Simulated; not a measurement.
Sm III, configuration [Xe] 4f6.

Method: Dirac Kohn-Sham, B86b exchange with PBE correlation, spin-unpolarised, spherical densities, finite nucleus; open shells fill j = l - 1/2 first; Fermi nuclear charge, rms radius 5.0819 fm; computed with a radial shooting solver on a logarithmic mesh with Libxc functionals.

Energy parts (eV):
total: -283929.43
kinetic: 307828.25
electron-nucleus: -694875.44
Hartree: 109568.70
exchange-correlation: -6450.94

Orbitals (lengths in bohr, moments of r in powers of bohr):
orbital  occ.  eigenvalue (eV)      <r^4>   <1/r>  small-component weight
1s1/2       2        -46643.69  1.317e-06   68.82                5.31e-02
2s1/2       2        -7629.182  0.0002113   16.35                1.17e-02
2p1/2       2        -7232.399  0.0001315   16.34                1.17e-02
2p3/2       4        -6629.436  0.0001695   14.56                1.09e-02
3s1/2       2        -1681.418   0.008326   5.945                3.66e-03
3p1/2       2        -1510.575   0.007625   5.860                3.60e-03
3p3/2       4        -1388.482   0.009230   5.413                3.38e-03
3d3/2       4        -1092.100   0.006796   5.286                3.26e-03
3d5/2       6        -1065.584   0.007211   5.174                3.19e-03
4s1/2       2        -344.4972     0.2090   2.475                1.15e-03
4p1/2       2        -278.9886     0.2407   2.369                1.08e-03
4p3/2       4        -252.2225     0.2911   2.219                9.98e-04
4d3/2       4        -144.4264     0.4319   1.998                8.38e-04
4d5/2       6        -139.6484     0.4596   1.960                8.17e-04
4f5/2       6         -15.8151      5.455   1.370                4.38e-04
4f7/2       0         -15.2738      5.957   1.352                4.29e-04
5s1/2       2         -56.4946      7.409  0.9427                2.39e-04
5p1/2       2         -38.9663      12.56  0.8283                1.88e-04
5p3/2       4         -35.4144      15.74  0.7760                1.69e-04
5d3/2       0         -13.7544      94.83  0.5087                7.35e-05
5d5/2       0         -13.4751      101.6  0.4986                7.08e-05
6s1/2       0         -13.7179      291.4  0.3560                4.20e-05

The highest occupied level is 4f5/2 at -15.815 eV. Summed over all electrons, <r^2> = 40.74 bohr^2, which gives a Langevin (diamagnetic) susceptibility term of -32.3 x 10^-6 cm^3/mol. For comparison, the ionisation energy in NIST's Atomic Spectra Database is 23.6 eV (semi-empirical). In exact Kohn-Sham theory the highest level is minus the ionisation energy, but local and semilocal functionals leave it too shallow, through self-interaction and a potential that decays too fast; potentials with the right tail come closer. The electron density at the nucleus is 5.333e+05 e/bohr^3. The density falls to 0.001 e/bohr^3 at r = 3.53 bohr.

Beside tabulated values, note that spin-unpolarised runs miss the spin-polarisation part of the exchange energy of open shells.

Time and hardware: the run behind this took 0.21 s of wall time on one thread (processor not recorded).
